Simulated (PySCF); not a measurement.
Identify the unknown among the candidates.

All candidates are C6H12Se.

- Rotational structure: rotational constants A, B, C: 3.143, 1.005, 0.837 GHz [PBE0-D3(BJ)/def2-SVP]
- UV, strongest line: among the 6 lowest singlet transitions: S6 at 6.05 eV (205 nm, f = 0.061) [TDDFT B3LYP/def2-SVPD]
- UV, first state: lowest singlet excitation: 3.85 eV (322 nm, f = 0.001) [TDDFT B3LYP/def2-SVPD]
- Dipole: 1.79 D [B3LYP/def2-SVPD]
- Polarisability: 100.7 au [B3LYP/def2-SVPD]

Gas-phase values; electronic properties from PySCF, density fitting. Levels stand in brackets. Isolated species at its PBE0-D3(BJ)/def2-SVP geometry (one conformer only). Relativistic effects, spin–orbit coupling among them, are left out although an element past zinc is present.

Question: Which candidate is it?
A. `CCC[C@@H]1C[C@H]1[SeH]`
B. `CCC[C@@H]1CC[Se]1`
C. `[SeH]CC1CCCC1`
D. `C=CCC[Se]CC`
E. `CCCCC(C)=[Se]`

Answer: B. It is `CCC[C@@H]1CC[Se]1`. Numbering: `[CH3:1][CH2:2][CH2:3][C@@H:4]1[CH2:5][CH2:6][Se:7]1`. S1 is mainly HOMO→LUMO (weight 0.99); the largest Löwdin shares of the orbital it empties are 0.73 on the selenium bonded to 2 C, 0.09 on an sp3 carbon bound to selenium and 0.07 on an sp3 carbon bound to selenium, of the orbital it fills 0.57 on the selenium bonded to 2 C, 0.14 on an sp3 carbon bound to selenium and 0.13 on an sp3 carbon bound to selenium. The optimised geometry has point group C1 and is an asymmetric top.

The others, at the same levels:
- `[SeH]CC1CCCC1` fails: its computed lowest singlet excitation is 4.84 eV (256 nm, f = 0.006) (against 3.85 eV), static isotropic polarisability is 97.9 au (against 100.7 au) and rotational constant A is 3.358 GHz (against 3.143 GHz).
- `CCCCC(C)=[Se]` fails: its computed lowest singlet excitation is 2.11 eV (586 nm, f = 0.000) (against 3.85 eV), static isotropic polarisability is 104.5 au (against 100.7 au) and rotational constant A is 2.373 GHz (against 3.143 GHz).
- `C=CCC[Se]CC` fails: its computed lowest singlet excitation is 4.61 eV (269 nm, f = 0.003) (against 3.85 eV), static isotropic polarisability is 107.1 au (against 100.7 au) and smallest rotational constant is 0.689 GHz (against 0.837 GHz).
- `CCC[C@@H]1C[C@H]1[SeH]` fails: its computed lowest singlet excitation is 4.83 eV (257 nm, f = 0.004) (against 3.85 eV), rotational constant A is 2.829 GHz (against 3.143 GHz) and smallest rotational constant is 0.735 GHz (against 0.837 GHz).

Each candidate is one conformer, not necessarily the lowest. Dipoles, sizes and rotational constants follow the conformer. The torsions of the flexible species, by atom-mapped SMILES:
- `[CH3:1][CH2:2][CH2:3][C@@H:4]1[CH2:5][CH2:6][Se:7]1`: C1–C2–C3–C4 180°, C2–C3–C4–C5 171°
- `[CH3:1][CH2:2][CH2:3][CH2:4][C:5]([CH3:6])=[Se:7]`: C1–C2–C3–C4 61°, C2–C3–C4–C5 59°, C3–C4–C5–C6 65°
- `[CH2:1]=[CH:2][CH2:3][CH2:4][Se:5][CH2:6][CH3:7]`: C1–C2–C3–C4 -117°, C2–C3–C4–Se5 179°, C3–C4–Se5–C6 64°, C4–Se5–C6–C7 63°
- `[CH3:1][CH2:2][CH2:3][C@@H:4]1[CH2:5][C@H:6]1[SeH:7]`: C1–C2–C3–C4 -63°, C2–C3–C4–C5 160°, H–Se7–C6–C5 -77°

The conformers of `[SeH]CC1CCCC1` aren't listed.

Wall-clock times with 19 atoms in the input: PBE0-D3(BJ)/def2-SVP geometry optimisation (5 runs), 59 s to 4.3 min each; TDDFT B3LYP/def2-SVPD (5 runs), 92 s to 2.6 min each. They ran on one thread (processor not recorded). The times give a sense of scale, and aren't a controlled comparison.
